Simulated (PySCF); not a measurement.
**Assignment exercise: C5H16InN**

Bonds: In1-N2, In1-C12, In1-C16, In1-C20, N2-C3, N2-C4. N2 carries H5; C3 carries H6, H7, H8; C4 carries H9, H10, H11; C12 carries H13, H14, H15; C16 carries H17, H18, H19; C20 carries H21, H22, H23.

Theoretical values (PySCF): structure optimised with PBE0-D3(BJ)/def2-SVP, GIAO KT2/pcSseg-1 (def2-TZVP on In) shieldings. scalar relativity only through the core potential, one averaged value for each set of equivalent atoms, no solvent model, a single conformation.

References, each an isolated molecule treated in the same way: $^{13}$C, $^{1}$H against TMS.

(1) Assign these signals to the numbered atoms. $^{13}$C{$^{1}$H} NMR (computed): δ 39.4, -11.1.

(2) Assign these signals to the numbered atoms. $^{1}$H NMR (400 MHz, computed): δ 2.41 (s, 6H), 0.57 (br s, 1H), -0.38 (s, 9H).

Results:

(1) 
| δ (ppm) | atoms | environment | reason |
| --- | --- | --- | --- |
| 39.4 | C3/C4 | carbon bonded to N, 3 H | – |
| -11.1 | C12/C16/C20 | carbon bonded to In, 3 H | – |

(2) 
2.41 → H6/H7/H8/H9/H10/H11, hydrogen on a carbon bonded to N
0.57 → H5, hydrogen on a nitrogen bonded to 2 C, In
-0.38 → H13/H14/H15/H17/H18/H19/H21/H22/H23, hydrogen on a carbon bonded to In

In is described by an effective core potential, so it has no shielding of its own here; spin–orbit effects on the atoms bonded to it, which can be large, are absent, and the values of these neighbours are rough. Exchangeable OH/NH protons stand at their gas-phase positions; hydrogen bonding in a real sample shifts them, mostly to higher δ. Shifts are as computed, not scaled to solution data. Of 1309 compounds with measured shifts, 239 miss one by over three times the rms of a fit or turn the order of signals round; such compounds aren't used in these exercises. No couplings were computed; multiplicities are counted from neighbouring protons, with m where these are inequivalent, close in shift, in a saturated or five-membered ring or joined by F or P, and br s for small geminal =CH2 splittings.

The KT2/pcSseg-1 In:def2-TZVP NMR shielding run behind this (23 atoms in its input) took 4.2 min (wall time) on one thread of Intel Xeon at 2.5 GHz, with a peak memory of 1.3 GiB. The host was shared with other jobs.
